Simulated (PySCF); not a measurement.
PySCF input file for Si(Cl)2(Me)(SiH3) (CH₆Cl₂Si₂), SMILES [Si](Cl)([SiH3])(C)Cl, HF/def2-TZVP. Coordinates come from a TPSSh-D3(BJ)/def2-SVP optimisation.

```python
import numpy as np
from pyscf import gto, scf, dft, lo
from pyscf.data import radii
from pyscf.prop.polarizability import rks as pol

mol = gto.M(
    atom='''
    C    -0.59630208    2.09477202   -0.00000002
    Si   -0.10646110    0.29162365   -0.00000000
    Si    2.18803693   -0.16783665    0.00000002
    Cl   -0.92634515   -0.61441004   -1.68877436
    Cl   -0.92634518   -0.61441002    1.68877436
    H    -0.19997872    2.59818686   -0.89629738
    H    -1.69380291    2.18816980   -0.00000003
    H    -0.19997874    2.59818687    0.89629734
    H     2.38683329   -1.64119724    0.00000003
    H     2.81920677    0.42247229    1.21322915
    H     2.81920679    0.42247227   -1.21322911
    ''',
    basis='def2-TZVP',
    charge=0,
    spin=0,
    symmetry=True,
    max_memory=1600,
    verbose=4,
)
mf = scf.RHF(mol).density_fit(auxbasis='def2-universal-jkfit')
mf.conv_tol = 1e-10
mf.max_cycle = 100
mf.kernel()
mf.analyze()

# [left out here: the lines that compute and print the populations, bond orders and multipoles]
```

Output:

```
PySCF version 2.14.0

[INPUT] verbose = 4
[INPUT] num. atoms = 11
[INPUT] num. electrons = 74
[INPUT] charge = 0
[INPUT] spin (= nelec alpha-beta = 2S) = 0
[INPUT] symmetry True subgroup None
[INPUT] Mole.unit = angstrom
[INPUT] Symbol           X                Y                Z      unit          X                Y                Z       unit  Magmom
[INPUT]  1 C     -0.596302080000   2.094772020000  -0.000000020000 AA   -1.126847618708   3.958545411202  -0.000000037795 Bohr   0.0
[INPUT]  2 Si    -0.106461100000   0.291623650000   0.000000000000 AA   -0.201182321920   0.551088829946   0.000000000000 Bohr   0.0
[INPUT]  3 Si     2.188036930000  -0.167836650000   0.000000020000 AA    4.134790548134  -0.317165302164   0.000000037795 Bohr   0.0
[INPUT]  4 Cl    -0.926345150000  -0.614410040000  -1.688774360000 AA   -1.750538630319  -1.161066703783  -3.191321026588 Bohr   0.0
[INPUT]  5 Cl    -0.926345180000  -0.614410020000   1.688774360000 AA   -1.750538687011  -1.161066665989   3.191321026588 Bohr   0.0
[INPUT]  6 H     -0.199978720000   2.598186860000  -0.896297380000 AA   -0.377905011541   4.909861585844  -1.693756574365 Bohr   0.0
[INPUT]  7 H     -1.693802910000   2.188169800000  -0.000000030000 AA   -3.200823608891   4.135041636044  -0.000000056692 Bohr   0.0
[INPUT]  8 H     -0.199978740000   2.598186870000   0.896297340000 AA   -0.377905049336   4.909861604741   1.693756498776 Bohr   0.0
[INPUT]  9 H      2.386833290000  -1.641197240000   0.000000030000 AA    4.510461223095  -3.101413299992   0.000000056692 Bohr   0.0
[INPUT] 10 H      2.819206770000   0.422472290000   1.213229150000 AA    5.327528683820   0.798356923318   2.292670819839 Bohr   0.0
[INPUT] 11 H      2.819206790000   0.422472270000  -1.213229110000 AA    5.327528721614   0.798356885523  -2.292670744250 Bohr   0.0

nuclear repulsion = 428.716931157276
point group symmetry = Cs
symmetry origin: [ 2.55368435e-10 -1.27684195e-09  4.08589429e-09]
[...]
MO #184 (A" #73), energy= 3.1614949792015 occ= 0
MO #185 (A' #112), energy= 3.20605445952941 occ= 0
MO #186 (A" #74), energy= 3.34565678193443 occ= 0
MO #187 (A" #75), energy= 3.48537288104349 occ= 0
MO #188 (A' #113), energy= 3.49176279379283 occ= 0
MO #189 (A' #114), energy= 3.61338847608007 occ= 0
MO #190 (A' #115), energy= 3.64076928616855 occ= 0
MO #191 (A" #76), energy= 3.64726724456712 occ= 0
MO #192 (A" #77), energy= 3.66374278150542 occ= 0
MO #193 (A' #116), energy= 3.8965362864528 occ= 0
MO #194 (A' #117), energy= 3.90583794691018 occ= 0
MO #195 (A" #78), energy= 3.93191639029565 occ= 0
MO #196 (A" #79), energy= 4.57879169352483 occ= 0
MO #197 (A' #118), energy= 4.58336285393262 occ= 0
MO #198 (A' #119), energy= 4.72519940376818 occ= 0
MO #199 (A" #80), energy= 6.76735360133843 occ= 0
MO #200 (A' #120), energy= 6.77160624671361 occ= 0
MO #201 (A' #121), energy= 6.83121087828725 occ= 0
MO #202 (A" #81), energy= 6.85780362210908 occ= 0
MO #203 (A' #122), energy= 6.9455900309927 occ= 0
MO #204 (A' #123), energy= 7.03598450654274 occ= 0
MO #205 (A' #124), energy= 11.1514640768573 occ= 0
MO #206 (A' #125), energy= 11.2930305171902 occ= 0
MO #207 (A" #82), energy= 11.5185000299384 occ= 0
MO #208 (A" #83), energy= 11.5509396794694 occ= 0
MO #209 (A' #126), energy= 11.5519888680762 occ= 0
MO #210 (A' #127), energy= 11.5738619166606 occ= 0
MO #211 (A" #84), energy= 11.9051198949552 occ= 0
MO #212 (A' #128), energy= 12.1330925987219 occ= 0
MO #213 (A' #129), energy= 23.2680060392809 occ= 0
MO #214 (A" #85), energy= 25.7350617447836 occ= 0
MO #215 (A' #130), energy= 25.8635248967483 occ= 0
 ** Mulliken pop on meta-lowdin orthogonal AOs  **
 ** Mulliken pop  **
pop of  0 C 1s            1.99999
pop of  0 C 2s            1.07976
pop of  0 C 3s            0.00165
pop of  0 C 4s            0.00354
pop of  0 C 5s            0.00018
pop of  0 C 2px           1.13473
pop of  0 C 2py           1.20619
pop of  0 C 2pz           1.11794
pop of  0 C 3px           0.00241
pop of  0 C 3py           0.00182
pop of  0 C 3pz           0.00214
pop of  0 C 4px           0.00084
pop of  0 C 4py           0.00147
pop of  0 C 4pz           0.00070
pop of  0 C 3dxy          0.00123
pop of  0 C 3dyz          0.00081
pop of  0 C 3dz^2         0.00261
pop of  0 C 3dxz          0.00190
pop of  0 C 3dx2-y2       0.00263
pop of  0 C 4dxy          0.00059
pop of  0 C 4dyz          0.00078
pop of  0 C 4dz^2         0.00014
pop of  0 C 4dxz          0.00005
pop of  0 C 4dx2-y2       0.00042
pop of  0 C 4f-3          0.00022
pop of  0 C 4f-2          0.00002
pop of  0 C 4f-1          0.00094
pop of  0 C 4f+0          0.00002
pop of  0 C 4f+1          0.00067
pop of  0 C 4f+2          0.00003
pop of  0 C 4f+3          0.00080
pop of  1 Si 1s           2.00000
pop of  1 Si 2s           1.99990
pop of  1 Si 3s           0.99863
pop of  1 Si 4s           0.00483
pop of  1 Si 5s           0.00011
pop of  1 Si 2px          1.99999
pop of  1 Si 2py          1.99999
pop of  1 Si 2pz          1.99999
pop of  1 Si 3px          0.81108
pop of  1 Si 3py          0.66140
pop of  1 Si 3pz          0.52154
pop of  1 Si 4px          0.01028
pop of  1 Si 4py          0.00863
pop of  1 Si 4pz          0.01115
pop of  1 Si 5px          0.00051
pop of  1 Si 5py          0.00102
pop of  1 Si 5pz          0.00033
pop of  1 Si 6px          0.00002
pop of  1 Si 6py          0.00001
pop of  1 Si 6pz          0.00001
pop of  1 Si 3dxy         0.00610
pop of  1 Si 3dyz         0.01131
pop of  1 Si 3dz^2        0.01734
pop of  1 Si 3dxz         0.00919
pop of  1 Si 3dx2-y2      0.01949
pop of  1 Si 4dxy         0.00201
pop of  1 Si 4dyz         0.00257
pop of  1 Si 4dz^2        0.00251
pop of  1 Si 4dxz         0.00224
pop of  1 Si 4dx2-y2      0.00229
pop of  1 Si 4f-3         0.00100
pop of  1 Si 4f-2         0.00046
pop of  1 Si 4f-1         0.00146
pop of  1 Si 4f+0         0.00137
pop of  1 Si 4f+1         0.00147
pop of  1 Si 4f+2         0.00110
pop of  1 Si 4f+3         0.00086
pop of  2 Si 1s           2.00000
pop of  2 Si 2s           1.99992
pop of  2 Si 3s           1.06902
pop of  2 Si 4s           0.00269
pop of  2 Si 5s           0.00013
pop of  2 Si 2px          1.99999
pop of  2 Si 2py          1.99999
pop of  2 Si 2pz          1.99999
pop of  2 Si 3px          0.85288
pop of  2 Si 3py          0.81845
pop of  2 Si 3pz          0.80449
pop of  2 Si 4px          0.01017
pop of  2 Si 4py          0.00890
pop of  2 Si 4pz          0.00921
pop of  2 Si 5px          0.00019
pop of  2 Si 5py          0.00021
pop of  2 Si 5pz          0.00022
pop of  2 Si 6px          0.00003
pop of  2 Si 6py          0.00000
pop of  2 Si 6pz          0.00000
pop of  2 Si 3dxy         0.00379
pop of  2 Si 3dyz         0.00874
pop of  2 Si 3dz^2        0.01295
pop of  2 Si 3dxz         0.00468
pop of  2 Si 3dx2-y2      0.01659
pop of  2 Si 4dxy         0.00128
pop of  2 Si 4dyz         0.00074
pop of  2 Si 4dz^2        0.00125
pop of  2 Si 4dxz         0.00239
pop of  2 Si 4dx2-y2      0.00175
pop of  2 Si 4f-3         0.00100
pop of  2 Si 4f-2         0.00010
pop of  2 Si 4f-1         0.00069
pop of  2 Si 4f+0         0.00010
pop of  2 Si 4f+1         0.00137
pop of  2 Si 4f+2         0.00013
pop of  2 Si 4f+3         0.00076
pop of  3 Cl 1s           2.00000
pop of  3 Cl 2s           1.99995
pop of  3 Cl 3s           1.85721
pop of  3 Cl 4s           0.00116
pop of  3 Cl 5s           0.00011
pop of  3 Cl 2px          1.99999
pop of  3 Cl 2py          1.99999
pop of  3 Cl 2pz          1.99999
pop of  3 Cl 3px          1.88970
pop of  3 Cl 3py          1.87673
pop of  3 Cl 3pz          1.69091
pop of  3 Cl 4px          0.00302
pop of  3 Cl 4py          0.00201
pop of  3 Cl 4pz          0.00151
pop of  3 Cl 5px          0.00035
pop of  3 Cl 5py          0.00037
pop of  3 Cl 5pz          0.00065
pop of  3 Cl 6px          0.00021
pop of  3 Cl 6py          0.00018
pop of  3 Cl 6pz          0.00029
pop of  3 Cl 3dxy         0.00226
pop of  3 Cl 3dyz         0.00667
pop of  3 Cl 3dz^2        0.00588
pop of  3 Cl 3dxz         0.00571
pop of  3 Cl 3dx2-y2      0.00113
pop of  3 Cl 4dxy         0.00021
pop of  3 Cl 4dyz         0.00037
pop of  3 Cl 4dz^2        0.00038
pop of  3 Cl 4dxz         0.00039
pop of  3 Cl 4dx2-y2      0.00013
pop of  3 Cl 4f-3         0.00004
pop of  3 Cl 4f-2         0.00037
pop of  3 Cl 4f-1         0.00045
pop of  3 Cl 4f+0         0.00023
pop of  3 Cl 4f+1         0.00039
pop of  3 Cl 4f+2         0.00017
pop of  3 Cl 4f+3         0.00005
pop of  4 Cl 1s           2.00000
pop of  4 Cl 2s           1.99995
pop of  4 Cl 3s           1.85721
pop of  4 Cl 4s           0.00116
pop of  4 Cl 5s           0.00011
pop of  4 Cl 2px          1.99999
pop of  4 Cl 2py          1.99999
pop of  4 Cl 2pz          1.99999
pop of  4 Cl 3px          1.88970
pop of  4 Cl 3py          1.87673
pop of  4 Cl 3pz          1.69091
pop of  4 Cl 4px          0.00302
pop of  4 Cl 4py          0.00201
pop of  4 Cl 4pz          0.00151
pop of  4 Cl 5px          0.00035
pop of  4 Cl 5py          0.00037
pop of  4 Cl 5pz          0.00065
pop of  4 Cl 6px          0.00021
pop of  4 Cl 6py          0.00018
pop of  4 Cl 6pz          0.00029
pop of  4 Cl 3dxy         0.00226
pop of  4 Cl 3dyz         0.00667
pop of  4 Cl 3dz^2        0.00588
pop of  4 Cl 3dxz         0.00571
pop of  4 Cl 3dx2-y2      0.00113
pop of  4 Cl 4dxy         0.00021
pop of  4 Cl 4dyz         0.00037
pop of  4 Cl 4dz^2        0.00038
pop of  4 Cl 4dxz         0.00039
pop of  4 Cl 4dx2-y2      0.00013
pop of  4 Cl 4f-3         0.00004
pop of  4 Cl 4f-2         0.00037
pop of  4 Cl 4f-1         0.00045
pop of  4 Cl 4f+0         0.00023
pop of  4 Cl 4f+1         0.00039
pop of  4 Cl 4f+2         0.00017
pop of  4 Cl 4f+3         0.00005
pop of  5 H 1s            0.87429
pop of  5 H 2s            0.00410
pop of  5 H 3s            0.00177
pop of  5 H 2px           0.00011
pop of  5 H 2py           0.00040
pop of  5 H 2pz           0.00076
pop of  6 H 1s            0.86872
pop of  6 H 2s            0.00499
pop of  6 H 3s            0.00190
pop of  6 H 2px           0.00112
pop of  6 H 2py           0.00007
pop of  6 H 2pz           0.00000
pop of  7 H 1s            0.87429
pop of  7 H 2s            0.00410
pop of  7 H 3s            0.00177
pop of  7 H 2px           0.00011
pop of  7 H 2py           0.00040
pop of  7 H 2pz           0.00076
pop of  8 H 1s            1.10013
pop of  8 H 2s            0.00347
pop of  8 H 3s            0.00072
pop of  8 H 2px           0.00018
pop of  8 H 2py           0.00495
pop of  8 H 2pz           0.00010
pop of  9 H 1s            1.10995
pop of  9 H 2s            0.00300
pop of  9 H 3s            0.00090
pop of  9 H 2px           0.00105
pop of  9 H 2py           0.00081
pop of  9 H 2pz           0.00338
pop of  10 H 1s           1.10995
pop of  10 H 2s           0.00300
pop of  10 H 3s           0.00090
pop of  10 H 2px          0.00105
pop of  10 H 2py          0.00081
pop of  10 H 2pz          0.00338
 [note: PySCF takes these on meta-Lowdin orbitals]
 ** Mulliken atomic charges  **
charge of    0C =     -0.56722
charge of    1Si =      0.88781
charge of    2Si =      0.36518
charge of    3Cl =     -0.34918
charge of    4Cl =     -0.34918
charge of    5H =      0.11857
charge of    6H =      0.12320
charge of    7H =      0.11857
charge of    8H =     -0.10956
charge of    9H =     -0.11909
charge of   10H =     -0.11909
Dipole moment(X, Y, Z, Debye):  1.13952,  1.94848,  0.00000
Mulliken charges [-0.4871  0.6856  0.1278 -0.3165 -0.3165  0.1334  0.1393  0.1334 -0.0256
 -0.037  -0.037 ] spin [0. 0. 0. 0. 0. 0. 0. 0. 0. 0. 0.]
lowdin charges [-0.4427 -0.3641  0.193   0.1835  0.1835  0.1271  0.1298  0.1271 -0.0419
 -0.0477 -0.0477] spin [0. 0. 0. 0. 0. 0. 0. 0. 0. 0. 0.]
meta_lowdin charges [-0.5672  0.8878  0.3652 -0.3492 -0.3492  0.1186  0.1232  0.1186 -0.1096
 -0.1191 -0.1191] spin [0. 0. 0. 0. 0. 0. 0. 0. 0. 0. 0.]
IAO charges [-0.7028  0.975   0.4716 -0.3683 -0.3683  0.1463  0.1517  0.1463 -0.1431
 -0.1543 -0.1543] spin [0. 0. 0. 0. 0. 0. 0. 0. 0. 0. 0.]
bond order C1-Si2: Mayer 0.994, Wiberg (Lowdin) 1.222
bond order Si2-Si3: Mayer 0.968, Wiberg (Lowdin) 1.071
bond order Si2-Cl4: Mayer 1.044, Wiberg (Lowdin) 1.717
bond order Si2-Cl5: Mayer 1.044, Wiberg (Lowdin) 1.717
bond order C1-H6: Mayer 0.950, Wiberg (Lowdin) 0.902
bond order C1-H7: Mayer 0.953, Wiberg (Lowdin) 0.900
bond order C1-H8: Mayer 0.950, Wiberg (Lowdin) 0.902
bond order Si3-H9: Mayer 0.966, Wiberg (Lowdin) 0.961
bond order Si3-H10: Mayer 0.959, Wiberg (Lowdin) 0.961
bond order Si3-H11: Mayer 0.959, Wiberg (Lowdin) 0.961
dipole / D [1.1395 1.9485 0.    ] traceless quadrupole (Buckingham) / D A [[ 0.4783 -1.8822  0.    ]
 [-1.8822  3.4787 -0.    ]
 [ 0.     -0.     -3.957 ]]
ESP charges [-0.6503  0.4365  0.1736 -0.188  -0.188   0.1879  0.198   0.1879 -0.0596
 -0.0489 -0.0489]
Isotropic polarizability 83.5166865238
Polarizability anisotropy 7.14370854911
```

Self-consistency was reached.

Cost: around 30 core-seconds (rough).
